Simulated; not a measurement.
Starting geometry of a relaxation: [C4H5Si]+ (intended: bonds 3 C–C, 4 C–H, 2 C–Si, 1 H–Si), positions of C2 and Si3 exchanged.

```xyz
10

C     -0.3462    -1.1657    -0.0362
C      1.2447     0.9259    -0.1249
Si     0.9662    -0.9352    -0.2375
C     -0.5911     1.2154     0.1957
C     -1.2008     0.0149     0.1910
H     -0.7859    -2.1495    -0.0424
H      1.6807    -1.7229    -0.4087
H      2.4065     1.7890    -0.2275
H     -1.1136     2.1456     0.3478
H     -2.2604    -0.1176     0.3425
```
Charge +1, spin multiplicity 1.

Level of theory: PBE0/def2-TZVP, restricted.

After 10 energy evaluations the energy has fallen by 294.8 kcal/mol and it is the intended molecule with like atoms exchanged. Against the start: Newly counted as bonds: C2–C4 (1.89 → 1.34 Å), C2–H8 (1.45 → 1.08 Å). The end point (C2v): minimum.

Final geometry:
Bonds (Å): C1–Si3 1.812, C1–C5 1.342, C1–H6 1.080, C2–Si3 1.812, C2–C4 1.342, C2–H8 1.080, Si3–H7 1.475, C4–C5 1.514, C4–H9 1.086, C5–H10 1.086; angles (°): Si3–C1–C5 102.2, Si3–C1–H6 132.4, C5–C1–H6 125.4, Si3–C2–C4 102.2, Si3–C2–H8 132.4, C4–C2–H8 125.4, C1–Si3–C2 99.7, C1–Si3–H7 130.1, C2–Si3–H7 130.1, C2–C4–C5 117.9, C2–C4–H9 123.4, C5–C4–H9 118.7, C1–C5–C4 117.9, C1–C5–H10 123.4, C4–C5–H10 118.7.

Bonds are judged by distance (1.2 times the sum of covalent radii, 1.32 for bridging hydrogen, 1.5 where pieces are held stiffly; atoms across a flat four-ring of two O, N, S or halogen bridges, and doubly bridged s-block atoms, are not joined).
